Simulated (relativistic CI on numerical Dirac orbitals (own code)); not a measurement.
# Sg3+: what numerical and physical settings do to a radial Dirac CI calculation

Reference input:

```
atom Sg  Z=106  charge=3  electrons=103
nucleus A=269  rms_radius_fm=5.9666
hamiltonian dirac-coulomb  breit=on  qed=on  c_scale=1
orbitals kli  potential=per-configuration
slater_scale 1
correlation none
mixing on
grid step=0.0125 r_max=80.9
scf mixing=0.4 start=green max_iterations=150 tolerance=2e-08 node_fill=0.05
configurations
  [Rn] 5f14 6d3
  [Rn] 5f14 6d 7s2
  [Rn] 5f14 6d2 7p
  [Rn] 5f14 6d 7s 7p
  [Rn] 5f14 6d2 6f
end
```

Computed lowest total energy -40611.88014 Ha, first excitation 6499.4 cm⁻¹, 65 SCF steps. Runs with settings changed; * marks those that are bad on purpose:

```csv
Changed,Outcome,Lowest level,ΔE (Ha),First excitation (cm⁻¹),SCF steps,Message
"start potential bare, Breit term off, nuclear radius 6.5633 fm",converged,6d3 4F_3/2,-54,6751.7,139,
node fill of the KLI weights 0.2,converged,6d3 4F_3/2,-0.0286,6888.8,68,
nuclear radius 7.7566 fm,converged,6d3 4F_3/2,30.7,6498.6,66,
SCF tolerance 0.0001,converged,6d3 4F_3/2,1.01e-06,6499.4,50,
Slater scale 5 *,converged,6d3 4F_3/2,-0.241,4916.3,65,
iteration limit 1 *,not converged,,,,1,SCF of 1s2 2s2 2p6 3s2 3p6 3d10 4s2 4p6 4d10 4f14 5s2 5p6 5d10 5f14 6s2 6p6 6d3 did not converge
```

With so few configurations and no correlation, terms lie too far apart (by 10 to 50 % near neutrality), their order can be wrong, and levels of other configurations are missing.
